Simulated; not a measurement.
Z-matrix (Å, degrees):
```
C
N 1 1.452
C 1 1.521 2 110.8
C 1 1.521 2 110.8 3 -124.3
H 1 1.094 2 105.9 3 117.9
B 2 1.382 1 127.4 3 -117.1
H 2 1.011 1 113.2 3 62.8
H 3 1.091 1 110.8 2 57.6
H 3 1.092 1 110.9 2 178.3
H 3 1.095 1 110.7 2 -62.3
H 4 1.092 1 110.9 2 -178.2
H 4 1.095 1 110.7 2 62.3
H 4 1.091 1 110.8 2 -57.6
H 6 1.199 2 118.9 1 -0.0
H 6 1.197 2 118.9 1 179.9
```

The species carries charge 0 and has multiplicity 1.

Q: List the PBE0/def2-TZVPP orbital energies in eV. (Estimate.)

A: The calculation gave: Occupied: -391.45, -279.23, -277.98, -277.98, -183.73, -25.38, -21.43, -19.47, -16.81, -15.17, -13.32, -12.50, -12.08, -11.41, -11.05, -10.36, -10.05, -9.61, -8.76, -7.83. Lowest empty: 0.27, 0.96, 1.74, 2.36, 2.45, 2.66, 2.88, 3.04.
